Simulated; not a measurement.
The gradient vanishes at this geometry of H10Si4 (charge +1, point group Cs), reached from a randomly distorted start meant as [isotetrasilane]+. It has rearranged on the way: the central Si has lost its H to one silyl group, and an Si–H–Si bridge has replaced the Si–Si bond to that group.

```xyz
14

Si    -0.0722     2.0661    -1.4133
Si    -0.3461     0.2812     0.1179
Si     2.0287    -0.7042     0.8725
Si    -2.0874    -1.2517     0.5920
H      1.2978     2.6056    -1.1871
H     -0.2512     1.5058    -2.7840
H     -1.1463     3.0273    -1.0385
H      1.4326    -1.2717     2.1071
H      2.5984     0.6637     0.9502
H      0.8761    -0.7369    -0.3396
H      2.8485    -1.6673     0.0861
H     -1.5697    -2.1559     1.6566
H     -3.2090    -0.3884     1.0553
H     -2.4001    -1.9736    -0.6752
```
Charge +1, spin multiplicity 2.

Task: A frequency calculation with PBE/def2-TZVP, unrestricted as run follows. What does it show?

Result: Minimum. Harmonic wavenumbers (cm⁻¹): 46, 51, 60, 72, 88, 97, 177, 316, 329, 427, 432, 445 (the lowest ones). Another start of this set ends 4.98 kcal/mol lower at this level (the intended structure, bonds 10 H–Si, 3 Si–Si; C1). At this point <S²> = 0.75.
